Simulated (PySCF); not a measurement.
Ga2(mu-OMe)2(Cl)4 (C₂H₆Cl₄Ga₂O₂), SMILES [Cl][Ga]([Cl])[O]C.[O]([Ga]([Cl])[Cl])C (of the two monomers; the molecule is their bridged dimer), neutral, multiplicity 1.

Geometry: PBE0-D3(BJ)/def2-SVP. The isomer is the one that the SMILES or the coordinates give; other isomers of the formula were not compared. The values are those of a single conformer.

Calculation: PBE0-D3(BJ)/def2-SVP (PySCF).

Frequencies are harmonic and unscaled.

```csv
mode,ν (cm⁻¹),IR (km/mol),moving atoms (share of kinetic energy)
1,32,2.0,"Cl 79 %, C 10 %"
2,53,0.0,Cl 97 %
3,69,0.0,"C 46 %, Cl 33 %, H 20 %"
4,73,3.3,"C 52 %, H 26 %, Cl 12 %, Ga 9 %"
5,82,0.0,"H 80 %, Cl 9 %, Ga 8 %"
6,86,0.7,H 93 %
7,95,0.0,Cl 97 %
8,102,0.0,"Cl 49 %, Ga 29 %, H 20 %"
9,113,18.3,"Cl 58 %, Ga 24 %, O 9 %"
10,117,0.0,"Cl 38 %, Ga 29 %, C 22 %, H 9 %"
11,121,19.6,"Cl 71 %, Ga 19 %"
12,180,0.0,"C 57 %, H 30 %, Ga 10 %"
13,209,0.0,"Ga 50 %, C 31 %, H 16 %"
14,214,0.0,"O 51 %, Ga 25 %, Cl 19 %"
15,241,0.0,"O 35 %, Ga 32 %, Cl 18 %, C 10 %"
16,275,33.7,"O 71 %, Cl 14 %"
17,395,45.3,"Cl 82 %, Ga 15 %"
18,398,0.0,"Cl 56 %, O 16 %, C 15 %, Ga 9 %"
19,420,67.6,"O 34 %, Ga 33 %, C 23 %"
20,458,0.0,"Cl 57 %, Ga 43 %"
21,468,155.9,"Cl 51 %, Ga 46 %"
22,469,0.0,"Ga 31 %, O 25 %, C 24 %, Cl 12 %"
23,520,0.0,"O 86 %, H 10 %"
24,580,303.2,"O 77 %, Ga 15 %, H 8 %"
25,1107,461.5,"O 50 %, C 45 %"
26,1151,0.0,"O 54 %, C 38 %, H 9 %"
27,1179,9.1,"H 76 %, C 18 %"
28,1180,0.0,"H 72 %, C 19 %, O 9 %"
29,1209,0.0,"H 73 %, C 19 %"
30,1209,2.3,"H 73 %, C 19 %"
31,1465,0.3,"H 89 %, C 9 %"
32,1467,0.0,"H 89 %, C 9 %"
33,1475,0.0,H 97 %
34,1475,11.3,H 97 %
35,1478,9.8,H 96 %
36,1478,0.0,H 96 %
37,3057,77.8,H 98 %
38,3058,0.0,H 98 %
39,3167,0.0,"H 90 %, C 10 %"
40,3167,5.5,"H 90 %, C 10 %"
41,3171,0.0,"H 90 %, C 10 %"
42,3171,13.8,"H 90 %, C 10 %"
```
